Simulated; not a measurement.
Values are calculated unless marked as measured or tabulated.
Correlation energies from several functionals, in hartree. Species: Mo+ [Kr] 4d5; Kr3+ [Ar] 3d10 4s2 4p3; In+ [Kr] 4d10 5s2; Tl3+ [Xe] 4f14 5d10. Code: a radial shooting solver on a logarithmic mesh with Libxc functionals. Model: non-relativistic Kohn-Sham, exchange-only LDA, spin-polarised, spherical densities, point nucleus. Every spin shell is full or empty, so the densities are truly spherical. Functionals are evaluated on that one density, not self-consistently.

functional      Mo+     Kr3+      In+     Tl3+
PW92        -3.7940  -3.0841  -4.6129  -8.3050
VWN5        -3.8116  -3.0989  -4.6330  -8.3390
Wigner      -2.0722  -1.6968  -2.5710  -4.2505
Chachiyo    -3.7382  -3.0386  -4.5519  -8.2162
PBE         -2.0688  -1.6270  -2.5652  -4.8907
LYP         -1.9958  -1.6220  -2.4516  -4.3060
PW91        -2.2422  -1.7728  -2.7726  -5.2472
AM05        -3.5231  -2.8525  -4.2951  -7.8328
OP (B88)    -1.9281  -1.5612  -2.3787  -4.2384
TPSS        -2.0675  -1.6301  -2.5679  -4.8882
revTPSS     -2.0942  -1.6530  -2.5994  -4.9259
SCAN        -2.0699  -1.6331  -2.5689  -4.9035
r2SCAN      -2.0849  -1.6467  -2.5845  -4.9172
B95         -2.4956  -1.9781  -3.1283  -6.0820

Time and hardware: 4 timed runs behind this took 0.25 to 0.39 s of wall time each, on one thread (processor not recorded).
